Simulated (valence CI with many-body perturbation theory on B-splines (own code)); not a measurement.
Values are calculated unless marked as measured or tabulated.
## Db91+ in three bases

Level of theory: valence CI with perturbative core correlation (CI+MBPT): four valence electrons over a frozen Dirac-Fock core [Ne], a basis of 9 s, 9 p, 8 d, 6 f, 3 g, 1 h functions for each j, with the one-electron correlation potential Σ1, the two-electron term Σ2, the three-electron term Σ3, Breit, model QED; selected CI, second order for the rest, scaled by the run's own slope (own B-spline code, finite nucleus).

No measured spectrum was set against this ion. As an estimate, large intervals hold to a few tenths of a per cent, small ones and those within an open d or f shell to about a per cent.

The reference run has the lowest level (3s^2 3p1/2^2) J=0 and an ionisation energy of 16167.4 eV. Its largest variational space holds 20000 state functions.

Levels are named by their leading jj configuration (3d3/2^4 stands for four electrons in 3d with j = 3/2), which in mixed levels can hold well under half, so a name can repeat and another be missing.

Changed runs:
A. basis 6 s, 6 p, 5 d, 3 f, 1 g
B. basis 5 s, 5 p, 4 d, 2 f

Excitation energies of the reference run in eV, and shifts in cm⁻¹:

| Level | Reference | A | B |
| --- | --- | --- | --- |
| (3s^2 3p1/2 3p3/2) J=1 | 2072.5 | -31 | -344 |
| (3s^2 3p1/2 3p3/2) J=2 | 2085.0 | +118 | +114 |
| (3s 3p1/2^2 3p3/2) J=2 | 2379.3 | -66 | -453 |
| (3s 3p1/2^2 3p3/2) J=1 | 2411.5 | +22 | -132 |
| (3s^2 3p1/2 3d3/2) J=2 | 2416.1 | +208 | +264 |
| (3s^2 3p1/2 3d3/2) J=1 | 2502.0 | +431 | +1296 |
| (3s 3p1/2^2 3d3/2) J=1 | 2731.0 | +64 | -106 |
| (3s 3p1/2^2 3d3/2) J=2 | 2743.7 | +193 | +359 |
| (3s^2 3p1/2 3d5/2) J=2 | 2854.3 | +264 | +506 |
| (3s^2 3p1/2 3d5/2) J=3 | 2858.6 | +424 | +1005 |
| (3s 3p1/2^2 3d5/2) J=3 | 3162.2 | +211 | +250 |
| (3s 3p1/2^2 3d5/2) J=2 | 3185.9 | +388 | +989 |
| Ionisation energy (eV) | 16167.4 | -0.021 | -0.13 |

Run times: 3 timed runs behind this took 11 to 35 s of wall time each, on one thread of Arm Neoverse V1. The hosts were shared with other jobs.
